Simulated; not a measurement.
A set of 12 reactions (ligand exchange), with CCSD(T)/CBS values in kJ/mol:

| reaction | ΔE |
| --- | --- |
| `BNBNC` + HBr → `CNBBr` + `BN` | -25.2 |
| `BN[SiH2]F` + `CN[SiH2][SiH3]` → `BN(C)[SiH2][SiH3]` + `N[SiH2]F` | -22.0 |
| `BC/C(C)=C\F` + `CNC` → `BN(C)C` + `CC(C)=CF` | -160.8 |
| `[CH3][Al]([SiH3])[BH]O` + `SS` → `[SiH3]SS` + `[CH3][AlH][BH]O` | -45.3 |
| `OC(F)[SiH2][SiH3]` + `[OH][Al]([SH])[Cl]` → `[SiH3][O][Al]([SH])[Cl]` + `OC(F)[SiH3]` | -105.5 |
| `C#CC(=O)[SiH3]` + `CC1N[SiH2]1` → `CC1[SiH2]N1[SiH3]` + `C#CC=O` | -84.5 |
| `[SiH3][As]1C[SiH2]1` + `[OH][InH2]` → `[SiH3][O][InH2]` + `C1[SiH2][AsH]1` | -65.5 |
| `F[SiH2]O[SiH2]F` + `CBO` → `CBO[SiH2]F` + `O[SiH2]F` | 23.1 |
| `[SiH3][AlH][GeH3]` + `C[SiH](O)S` → `C[SiH](S)O[SiH3]` + `[AlH2][GeH3]` | -93.5 |
| `[OH][SnH2][Cl]` + HBr → `[OH][SnH2][Br]` + HCl | -15.0 |
| `CO[SiH2]O[SiH](O)F` + `N[SiH2]F` → `CO[SiH2]N[SiH2]F` + `O[SiH](O)F` | 61.6 |
| `[OH][Ge]([F])([F])[F]` + `CNC` → `C[N](C)[Ge]([F])([F])[F]` + H₂O | 2.3 |

Calculated with an electronic-structure code (gas phase, PBE0-D4/def2-TZVP geometries, no zero-point term in ΔE). CCSD(T)/CBS is the MP2 limit (def2-TZVPP, def2-QZVPP) plus CCSD(T) − MP2 in def2-TZVPP, frozen cores. This one scheme is used for every species. Functionals use def2-TZVPP. B3LYP here is the variant with VWN-RPA as its local correlation; programs differ in this. def2 core potentials past Kr. For As, Br, Ge, In, Sn outer-core shells are correlated without core-valence functions, which leaves a few kJ/mol of doubt a bond. Scalar relativity is left out up to krypton. Each species was taken in one conformer, which may not be the lowest.

Give the mean, mean absolute and largest difference (level minus CCSD(T)/CBS, kJ/mol) for: PBE-D4, r2SCAN-D4, PBE0-D4, B3LYP-D4, ωB97M-V, B2PLYP, PBE, r2SCAN, PBE0, B3LYP, SCS-MP2/def2-TZVPP, SCS-MP2/def2-QZVPP, MP2/CBS(def2), CCSD/CBS(def2). (Best estimate.)

The program gave:
```
             level  mean  mean absolute  largest
            PBE-D4   9.4           10.8     28.4
         r2SCAN-D4   4.1            4.4     11.0
           PBE0-D4   6.3            7.1     18.3
          B3LYP-D4   0.8            2.6     -5.6
           ωB97M-V   0.6            2.3      7.4
            B2PLYP  -0.2            3.7     12.6
               PBE  10.0           12.2     31.0
            r2SCAN   4.3            4.8     13.1
              PBE0   6.8            8.3     21.6
             B3LYP   1.7            5.1     16.4
SCS-MP2/def2-TZVPP  -3.3            5.5    -13.6
SCS-MP2/def2-QZVPP  -3.8            5.5    -13.9
     MP2/CBS(def2)  -3.0            4.5    -12.2
    CCSD/CBS(def2)  -1.1            2.1     -5.6
```

The largest T1 diagnostic in the set is 0.017, for `[OH][InH2]` (customary mark 0.02).

CCSD(T)/CBS is a level of theory with its own doubt, and the functionals carry their triple-zeta basis error, so these figures describe this set and don't rank the functionals.

Wall-clock times of runs on species here (2 to 15 atoms): PBE-D4/def2-TZVPP single point (45 runs), 0.25 to 12 s each on 2 to 4 threads, plus one NVIDIA H100 GPU for 3 of the runs; r2SCAN-D4/def2-TZVPP single point (45 runs), 0.45 to 17 s each on 2 to 4 threads, plus one NVIDIA H100 GPU for 3 of the runs; MP2/def2-QZVPP single point (38 runs), 3.2 to 69 s each on 2 to 4 threads, plus one NVIDIA H100 GPU for 3 of the runs; PBE0-D4/def2-TZVP vibrational analysis (37 runs), 0.8 s to 7.1 min each on 2 to 4 threads, plus one NVIDIA H100 GPU for one of the runs. They ran on various AMD EPYC, Arm Neoverse and Intel Xeon processors (where recorded). Some hosts and some GPUs were shared, so the times are rough. The program was a development build.
